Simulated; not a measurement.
Results of a calculation; reference values are marked as such.
All-electron atom: neutral argon in [Ar] (the NIST ground configuration).

Code: a radial shooting solver on a logarithmic mesh with Libxc functionals. Model: scalar-relativistic Kohn-Sham, TASK exchange with Perdew-Wang LDA correlation, spin-polarised, spherical densities, finite nucleus; meta-GGA in the generalised Kohn-Sham scheme; Fermi nuclear charge, rms radius 3.4274 fm.

Energy parts (hartree):
| part | energy |
|---|---|
| total | -529.25250 |
| kinetic | 531.65786 |
| electron-nucleus | -1262.49509 |
| Hartree | 232.43277 |
| exchange-correlation | -30.84804 |

Orbitals (lengths in bohr, moments of r in powers of bohr; <r^-3> diverges for s and p1/2; r(max) is where P^2 peaks; r(90%) holds 90 % of the orbital's charge):
| orbital | occ. | eigenvalue (hartree) | <r^4> | <r^-3> | r(max) | r(90%) |
|---|---|---|---|---|---|---|
| 1s | 2 | -115.3074 | 0.0002559 | - | 0.05608 | 0.154 |
| 2s | 2 | -11.17204 | 0.07431 | - | 0.3387 | 0.645 |
| 2p | 6 | -8.64020 | 0.06578 | 127.2 | 0.2808 | 0.622 |
| 3s | 2 | -0.95751 | 9.622 | - | 1.184 | 2.17 |
| 3p | 6 | -0.40980 | 19.98 | 9.935 | 1.299 | 2.59 |

The highest occupied level is 3p at -11.151 eV. For comparison, the ionisation energy in NIST's Atomic Spectra Database is 15.760 eV (measured). In exact Kohn-Sham theory the highest level is minus the ionisation energy, but local and semilocal functionals leave it too shallow, through self-interaction and a potential that decays too fast; potentials with the right tail come closer.

The calculation behind this took 0.1 s on one thread (processor not recorded).
